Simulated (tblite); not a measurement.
Compound: C6H12OSi.
Z-matrix (Å and degrees, GFN2-xTB geometry), rows numbered from 1:
```
C 
C   1  1.3088
C   2  1.4614  1  148.92
C   3  1.5130  2  120.84  1    63.63
C   4  1.5258  3  110.97  2   -85.48
C   2  1.4671  1  147.88  3   170.47
Si  6  1.8910  2  119.65  3   112.34
O   7  1.6266  6  111.40  2    -7.71
H   1  1.0794  2  121.91  3  -176.46
H   1  1.0787  2  121.77  3     5.39
H   3  1.0873  2  116.64  6   105.66
H   4  1.0934  3  109.27  2   153.52
H   4  1.0907  3  109.63  2    35.55
H   5  1.0874  4  110.16  3    60.08
H   5  1.0874  4  110.62  3  -179.80
H   5  1.0882  4  110.63  3   -59.67
H   6  1.0847  2  115.71  3  -104.25
H   7  1.4662  6  106.84  2   113.05
H   7  1.4563  6  112.91  2  -121.59
H   8  0.9539  7  121.20  6    45.91
```

Level: GFN2-xTB in tblite, geometry and Hessian alike; calculated harmonic values, unscaled, isolated species. This tight-binding method is rough: wavenumbers can miss measured ones by several per cent, in bad cases by 10 to 20. Modes of hydrogen on silicon can be 10 to 20 % off. One conformer, not necessarily the lowest.

Harmonic wavenumbers (cm⁻¹): 50.3, 68.5, 91.3, 114.7, 156.6, 200.9, 228.7, 262.0, 297.3, 380.5, 418.6, 503.6, 553.6, 599.3, 629.0, 709.3, 755.4, 780.2, 804.1, 810.6, 832.1, 870.1, 886.2, 899.6, 979.5, 1004.6, 1025.3, 1064.5, 1098.3, 1110.2, 1130.6, 1201.7, 1245.1, 1249.9, 1310.2, 1359.7, 1411.0, 1439.3, 1485.4, 1501.9, 1506.0, 1878.3, 2229.7, 2320.4, 2956.9, 2989.7, 3001.2, 3017.9, 3029.2, 3035.5, 3040.9, 3068.7, 3084.4, 3660.6.

A = 2215, B = 1190, C = 1020 MHz; mass 128.066 u (most abundant isotopes); point group C1, symmetry number 1.

**Question.** Zero-point energy?

**Answer.** ½Σν̃ = 35170 cm⁻¹ = 100.56 kcal/mol.

**Question.** Entropy at 500 K, 1 bar (ideal gas, RRHO, classical rotation)?

**Answer.** Translation 43.05, rotation 30.71, vibration 54.12: S = 127.9 cal/(mol K).

**Question.** And Cp and H(500 K) − H(0)?

**Answer.** Cp = 60.67 cal/(mol K), of which vibrations give 52.72 (their classical limit is 54 R = 107.3); H(500 K) − H(0) = 17.79 kcal/mol without the zero-point energy, 13.82 from vibrations.

**Question.** Which modes carry the vibrational entropy at 500 K?

**Answer.** 50.3 cm⁻¹: 5.83; 68.5 cm⁻¹: 5.22; 91.3 cm⁻¹: 4.65; 114.7 cm⁻¹: 4.20; 156.6 cm⁻¹: 3.59; 200.9 cm⁻¹: 3.10 cal/(mol K); the other 48 give 27.53 together.

**Question.** Blend soft modes into free rotors: weight 1/[1 + (100 cm⁻¹/ν̃)⁴] for the oscillator and the rest for a rotor with moment μB/(μ + B), μ = h/(8π²ν), B = 10⁻⁴⁴ kg m². What vibrational entropy results?

**Answer.** 50.05 cal/(mol K) in place of 54.12, which changes −T·S at 500 K by +2.03 kcal/mol.

Hindered rotation and anharmonicity are outside this model. Other conformers, if any are populated, would add a mixing term that is left out. The structure is chiral; the term R ln 2 for an equal mix with its mirror image is left out.

On one thread of an Arm Neoverse N1, on a shared host, this took 1.2 s of wall time. This covers the Hessian and the dipole derivatives.
